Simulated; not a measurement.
C2H8AgBr2N2⁺, that is Ag(en)Br2 with one electron fewer. Charge 1, multiplicity 3. Geometry PBE-D4/def2-SVP, that of the neutral doublet; atoms count from 1.

```xyz
15

Ag    0.4988   -1.3930    1.1003
N     0.8374   -0.5344   -1.0319
C    -0.1915    0.4682   -1.3312
C    -0.4567    1.3442   -0.0995
N    -0.8324    0.5100    1.0478
H     1.7907   -0.1493   -1.0484
H     0.8334   -1.3468   -1.6606
H     0.0670    1.1189   -2.1972
H    -1.1227   -0.0718   -1.6043
H     0.4718    1.8914    0.1680
H    -1.2206    2.1141   -0.3526
H    -1.8089    0.1902    1.0094
H    -0.7022    0.9615    1.9614
Br   -0.1400   -1.7577    3.5030
Br    1.9758   -3.3455    0.5357
```

In the def2 sets Ag takes a core potential; there is no spin–orbit coupling. At PBE0-D4/def2-TZVP a singlet of charge 1 lies 1.05 eV below the triplet, each at its own geometry.

(1) Estimate the Mulliken populations from the PBE0/def2-TZVP orbitals of the program.

(2) Where does the spin sit?

(3) And the Mayer bond orders between bonded heavy atoms (over 0.3)?

Results:

(1) 
| atom | charge (e) | spin (α − β) | d electrons |
| --- | --- | --- | --- |
| Ag1 | 0.42 | 0.28 | 9.62 |
| N2 | -0.47 | 0.15 | – |
| C3 | -0.16 | 0.00 | – |
| C4 | -0.16 | 0.00 | – |
| N5 | -0.47 | 0.15 | – |
| H6 | 0.29 | 0.00 | – |
| H7 | 0.30 | 0.00 | – |
| H8 | 0.18 | 0.01 | – |
| H9 | 0.17 | 0.00 | – |
| H10 | 0.17 | 0.00 | – |
| H11 | 0.18 | 0.01 | – |
| H12 | 0.29 | 0.00 | – |
| H13 | 0.30 | 0.00 | – |
| Br14 | -0.04 | 0.71 | – |
| Br15 | -0.04 | 0.71 | – |
Mulliken values and Mayer orders depend strongly on the basis.

(2) Summed by element: Ag 0.28, N 0.31, C 0.00, H 0.00, Br 1.41, of 2 unpaired in all. Largest on single atoms: Br14 0.71, Br15 0.71, Ag1 0.28.

(3) Ag1–N2 0.37 (2.32 Å); Ag1–N5 0.37 (2.32 Å); Ag1–Br14 0.68 (2.51 Å); Ag1–Br15 0.68 (2.51 Å); N2–C3 0.93 (1.47 Å); C3–C4 1.00 (1.53 Å); C4–N5 0.93 (1.47 Å). Values over 0.3 also appear between atoms too far apart for a bond (Br14–Br15 0.45 at 3.98 Å); they arise where an orbital or an unpaired electron spreads over both atoms.
